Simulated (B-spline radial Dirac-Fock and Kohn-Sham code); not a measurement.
ΔSCF core binding energies without Breit or QED terms, calculated with a B-spline atomic structure program.

A sound run for the free nobelium atom in the configuration [Rn] 5f14 7s2: The ground state converged in 14 iterations, with total energy -36740.79901 Ha, virial ratio 1.76629 and highest orbital energy -5.70 eV. ΔSCF binding energies: K (1s) 150269.4 eV, L3 (2p3/2) 21937.0 eV, M5 (3d5/2) 4757.5 eV.

A second run, with one unsound setting: The ground state converged in 14 iterations, with total energy -36740.48748 Ha, virial ratio 1.76629 and highest orbital energy -5.69 eV. ΔSCF binding energies: K (1s) 150269.5 eV, L3 (2p3/2) 21937.2 eV, M5 (3d5/2) 4757.7 eV.

```
iter   energy (Ha)        error
   1   -36735.99019661  5.61e+00
   2   -36652.35849683  1.15e+00
   3   -36727.32031327  7.78e-01
   4   -36739.73448031  1.76e-01
   5   -36656.80929772  1.12e+00
   6   -36740.31914450  7.32e-02
   7   -36740.33117715  7.11e-02
   8   -36740.36725263  6.30e-02
   9   -36740.48241288  1.09e-02
  14   -36740.48748052  5.45e-07
```

Question: Which fault fits the second run best?
A. spline order too low
B. functional not served
C. too few iterations
D. tolerance below the noise

Answer: A. The input had order = 4: order is too low for an accurate radial basis.
